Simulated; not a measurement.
`[F][Zr]([SH])([Cl])[Cl]` + `C#C` → `C#[C][Zr]([F])([Cl])[Cl]` + H₂S at 600 K and 1 bar (formal exchange of groups at a Zr–S bond).

Program: an electronic-structure code. Geometries: PBE0-D4/def2-TZVP. ΔE: electronic, gas phase. CCSD(T)/CBS is the MP2 limit (def2-TZVPP, def2-QZVPP) plus CCSD(T) − MP2 in def2-TZVPP, frozen cores. This one scheme is used for every species. Elements past krypton have def2 core potentials. For Zr outer-core shells are correlated without core-valence functions, which leaves a few kJ/mol of doubt a bond. One conformer a species, not always the lowest.

```
                   species  CCSD(T)/CBS energy (Eh)  H − E (kJ/mol)  S (J/(mol·K))
 `[F][Zr]([SH])([Cl])[Cl]`              -1464.99805            93.9          483.4
                     `C#C`                -77.22717            96.2          235.4
`C#[C][Zr]([F])([Cl])[Cl]`              -1143.22758           123.4          492.4
                       H₂S               -398.97279            60.8          230.9
```

H − E and S are ideal-gas, rigid-rotor, harmonic terms from PBE0-D4/def2-TZVP, for one conformer and one mirror image of each species. 1 Eh = 2625.50 kJ/mol, R = 8.31446 J/(mol·K).

**Question.** By hand: ΔE, ΔH, ΔS and ΔG.

**Answer.** ΔE = (-1143.22758) + (-398.97279) − (-1464.99805) − (-77.22717) = 0.02485 Eh = 65.2 kJ/mol. Δ(H − E) = 123.4 + 60.8 − 93.9 − 96.2 = -5.9, so ΔH = 59.3 kJ/mol. ΔS = 492.4 + 230.9 − 483.4 − 235.4 = 4.5 J/(mol·K). ΔG = 59.3 − 600 × (4.5)/1000 = 56.6 kJ/mol.

**Question.** By hand: the equilibrium constant, and the temperature at which ΔG would vanish if ΔH and ΔS stayed fixed.

**Answer.** log₁₀ K = −ΔG/(RT ln 10) = -4.9. ΔG = 0 at ΔH/ΔS = 13178 K, far beyond where these terms or the molecules hold.

The number of gas molecules stays the same, so ΔS is small and ΔH decides. A doubt of 5 kJ/mol in ΔE shifts log₁₀ K by 0.4 here. Other conformers and mirror images would add mixing entropy, several J/(mol·K) or more a flexible species. Modes under 60 cm⁻¹, often nearly free rotors, make the harmonic entropy too high. These are equilibria of isolated gas molecules and say nothing of rates. Largest T1 diagnostic: 0.017 (customary marks: 0.02 for closed shells, 0.045 for open ones).

Wall times of runs on species here (3 to 7 atoms): PBE0-D4/def2-TZVPP single point (4 runs), 0.25 to 4.4 s each on 2 to 4 threads; CCSD(T)/def2-QZVPP single point (2 runs), 8 to 10 s each on 2 threads; MP2/def2-QZVPP single point (2 runs), 14 to 18 s each on 4 threads; PBE0-D4/def2-TZVP relaxation (4 runs), 0.6 s to 2.2 min each on 2 to 4 threads; PBE0-D4/def2-TZVP vibrational analysis (4 runs), 2.9 s to 2.3 min each on 2 to 4 threads; CCSD(T)/def2-TZVPP single point (4 runs), 0.3 s to 4.9 min each on 2 to 4 threads. The processor was Arm Neoverse V1 (where recorded). Some hosts were shared with other jobs. The program was a development build.
